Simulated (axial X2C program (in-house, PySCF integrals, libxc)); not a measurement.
**Which molecule has these constants?**

Computed with an in-house all-electron X2C program for linear molecules (integrals from PySCF), spin-free (one-electron X2C) or two-component (2c: spin–orbit coupling with atomic mean-field Coulomb and Gaunt terms, which also bring small scalar terms), in Dyall basis sets with cores contracted in-house; open shells are unrestricted.

A two-component PBE0 calculation in a Dyall 3-zeta basis gave Re = 3.032 Å, ωe = 132.0 cm⁻¹, De = 0.27 eV, Ω = 3/2.

Which molecule is it?
A. PH⁺
B. CsP⁺
C. NaP⁺
D. FrP⁺
E. KP⁺

C. The others have KP⁺ 3.493 Å and 84.5 cm⁻¹ (Ω = 3/2); CsP⁺ 3.859 Å and 56.6 cm⁻¹ (Ω = 3/2); FrP⁺ 3.907 Å and 54.5 cm⁻¹ (Ω = 3/2); PH⁺ 1.438 Å and 2359.3 cm⁻¹ (Ω = 1/2).

Each entry is the lowest single determinant of a limited PBE0 search at one distance. De goes to single-determinant-based atoms at the same level (for ions the charge split of lowest energy) and is withheld (n/a) where an atom does not fit its ground term or J level. Main or longest-lived isotopes. One determinant is a doubtful description, or other states lie close, for NaP⁺, KP⁺, CsP⁺, FrP⁺; these need not be ground states, and all values refer to the states named. With several unpaired electrons the Ω given is that of one determinant, not necessarily of the lowest component. Some light 2c atoms are not at their ground J level, so De misses part of their lowering (0.04 eV or less). The functionals have no current term, which raises determinants with orbital currents.

Run times: 5 timed runs behind this (inputs of 2 atoms) needed 1.4 to 11 s of wall time each (median 2.5 s), on one thread of various Arm Neoverse and Intel Xeon processors. The hosts were shared, so the times are rough.
